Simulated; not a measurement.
Correlation energies from several functionals, in hartree. Species: P [Ne] 3s2 3p3; C2+ [He] 2s2; Kr [Kr]; V12+ [Ne] 3s1. Calculated with a radial shooting solver on a logarithmic mesh with Libxc functionals: non-relativistic Kohn-Sham, exchange-only PBE, spin-polarised, spherical densities, point nucleus. Every spin shell is full or empty, so the densities are truly spherical. Functionals are evaluated on that one density, not self-consistently.

| functional | P | C2+ | Kr | V12+ |
|---|---|---|---|---|
| PW92 | -1.1114 | -0.27378 | -3.2665 | -1.0985 |
| Chachiyo | -1.0890 | -0.26794 | -3.2189 | -1.0848 |
| PBE | -0.52306 | -0.095496 | -1.7610 | -0.43590 |
| PBEsol | -0.61438 | -0.11769 | -2.0113 | -0.52044 |
| LYP | -0.56668 | -0.11471 | -1.7484 | -0.51099 |
| P86 | -0.59417 | -0.10742 | -2.0036 | -0.54148 |
| PW91 | -0.57448 | -0.10830 | -1.9086 | -0.50342 |
| OP (B88) | -0.54225 | -0.12143 | -1.6873 | -0.49381 |
| revTPSS | -0.54325 | -0.10233 | -1.7920 | -0.44500 |
| r2SCAN | -0.52749 | -0.096423 | -1.7722 | -0.44216 |

Timing: 4 timed runs behind this needed 0.12 to 0.26 s of wall time each, on one thread (processor not recorded).
